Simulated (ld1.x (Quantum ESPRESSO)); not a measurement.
# BLYP RRKJ dataset for vanadium, scalar-relativistic all-electron reference.

V, norm-conserving RRKJ (Kleinman–Bylander form), made with ld1.x (Quantum ESPRESSO) 7.5 (BLYP, scalar-relativistic). Core [Ne], reference 3s2 3p6 3d3 4s1.5 4p0 (charge +0.5). Waves: 3s (bound): rc 1.10 bohr; 3p (bound): rc 0.95 bohr; 3d (bound): rc 2.40 bohr. Local part: all-electron potential smoothed inside 1.30 bohr (lloc = -1). Core correction: a·sin(br)/r model core inside 0.55 bohr.

Occupied shells without a wave of their own: 4s. They enter only through the test configuration that unscreens the potential, and ld1.x also counts them in the model core charge.

All-electron outer shells of the reference configuration (BLYP, scalar-relativistic, ld1.x):

```json
{"shell": "2p", "level (eV)": "-506.94", "outermost node (bohr)": "–", "outermost maximum (bohr)": "0.21"}
{"shell": "3s", "level (eV)": "-73.58", "outermost node (bohr)": "0.38", "outermost maximum (bohr)": "0.82"}
{"shell": "3p", "level (eV)": "-47.47", "outermost node (bohr)": "0.35", "outermost maximum (bohr)": "0.84"}
{"shell": "3d", "level (eV)": "-8.64", "outermost node (bohr)": "–", "outermost maximum (bohr)": "0.88"}
{"shell": "4s", "level (eV)": "-7.65", "outermost node (bohr)": "1.17", "outermost maximum (bohr)": "2.66"}
{"shell": "4p", "level (eV)": "-3.96", "outermost node (bohr)": "1.29", "outermost maximum (bohr)": "3.41"}
```

(1) Does the generator finish with these settings?

Results:

(1) No. ld1.x (Quantum ESPRESSO) 7.5 stopped with "run_pseudo: Errors in PS-KS equation": the pseudo-atom solver did not find the valence states with the expected number of nodes, which is the usual sign of a ghost state. Before that it printed "Warning: n=2, l=0 expected 1 nodes, found 2".

Cost: the run behind this lasted 0.77 s of wall time on one thread (processor not recorded).
